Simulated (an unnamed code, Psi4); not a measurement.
The unnamed-code input:
Unnamed-code input:
```yaml
crystal:
  periodic: [false, false, false]
  atoms:
    - {symbol: F, position_ang: [2.04944693, -1.47235816, 0.08534643]}
    - {symbol: Si, position_ang: [1.23879677, -0.14197711, 0.01205222]}
    - {symbol: F, position_ang: [2.31472803, 0.98550647, -0.04243989]}
    - {symbol: Si, position_ang: [-1.08574000, 0.11710819, -0.00831115]}
    - {symbol: F, position_ang: [-1.60082631, -0.31880418, 1.39506851]}
    - {symbol: F, position_ang: [-1.37063872, 1.62311147, -0.28422639]}
    - {symbol: F, position_ang: [-1.63079822, -0.77877064, -1.15956810]}
basis:
  gaussian:
    orbitals: STO-3G
total_charge: 1
magnetization: {spin_polarized: false}
correlation: {method: ccsd_t, electrons: outside_noble_gas}
accuracy: high
```

### Question
Give the equivalent Psi4 input.

### Answer
This is not unique; one that fits is 
```
memory 2 GB

molecule mol {
1 1
  F     2.049447   -1.472358    0.085346
  Si    1.238797   -0.141977    0.012052
  F     2.314728    0.985506   -0.042440
  Si   -1.085740    0.117108   -0.008311
  F    -1.600826   -0.318804    1.395069
  F    -1.370639    1.623111   -0.284226
  F    -1.630798   -0.778771   -1.159568
}

set basis sto-3g
set reference rhf
set freeze_core true
set mp2_type conv
set scf_type pk
set puream true
set d_convergence 1e-8

energy('ccsd(t)')
print_variables()
```

Both were run: the unnamed code gave -1061.508514 Eh and Psi4 -1061.508514 Eh, 0.000 mEh apart.
